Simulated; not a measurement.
One change: `C=N[SiH](F)F` becomes `C#C[SiH](F)F`.

PBE0-D4/def2-TZVP geometries, multiplicity 1. Each molecule was computed in one conformer, which needn't be the lowest.

```json
{"property": "size of the dipole moment (PBE/def2-TZVPP) / D", "`C=N[SiH](F)F`": "2.09"}
{"property": "HOMO–LUMO gap (PBE0/def2-TZVPP) / eV", "`C=N[SiH](F)F`": "6.21"}
{"property": "ideal-gas entropy at 298 K and 1 bar (rigid rotor, harmonic PBE0-D4/def2-TZVP) / J/(mol·K)", "`C=N[SiH](F)F`": "323"}
{"property": "size of the dipole moment (ωB97M-V/def2-TZVPP) / D", "`C=N[SiH](F)F`": "2.25"}
{"property": "size of the dipole moment (B3LYP/def2-TZVPP) / D", "`C=N[SiH](F)F`": "2.23"}
{"property": "HOMO–LUMO gap (PBE/def2-TZVPP) / eV", "`C=N[SiH](F)F`": "3.63"}
```

(1) What does the change do to each property? (An estimate is asked.)

## Answers

(1) Computed: 
```csv
property,`C#C[SiH](F)F`,shift
size of the dipole moment (PBE/def2-TZVPP) / D,2.07,-0.02
HOMO–LUMO gap (PBE0/def2-TZVPP) / eV,8.21,2.00
"ideal-gas entropy at 298 K and 1 bar (rigid rotor, harmonic PBE0-D4/def2-TZVP) / J/(mol·K)",318,-5
size of the dipole moment (ωB97M-V/def2-TZVPP) / D,2.16,-0.09
size of the dipole moment (B3LYP/def2-TZVPP) / D,2.19,-0.04
HOMO–LUMO gap (PBE/def2-TZVPP) / eV,6.01,2.38
```

With PBE0 the HOMO falls by 1.21 eV and the LUMO rises by 0.79 eV, so the gap widens by about 2.00 eV. PBE moves the HOMO by -1.42 eV and ωB97M-V by -1.13 eV. The zero-point energy changes by -30.7 kJ/mol with -3 modes. Dipoles are sizes alone; their direction can turn.

B3LYP here is the variant with VWN-RPA as its local correlation; programs differ in this.

Positive LUMOs are unbound, so they and the gaps depend on the basis.

Wall times of runs on species here (7 to 8 atoms): PBE0-D4/def2-TZVPP single point (2 runs), 2.7 to 3.4 s each; B97M-V/def2-TZVPP single point (2 runs), 8.5 to 12 s each; wB97M-V/def2-TZVPP single point (2 runs), 11 to 14 s each; PBE0-D4/def2-TZVP relaxation (2 runs), 23 to 40 s each; PBE0-D4/def2-TZVP vibrational analysis (2 runs), 67 s to 2.3 min each. They ran on 2 threads of Arm Neoverse V1 (where recorded). Some hosts were shared, and the program was a development build.
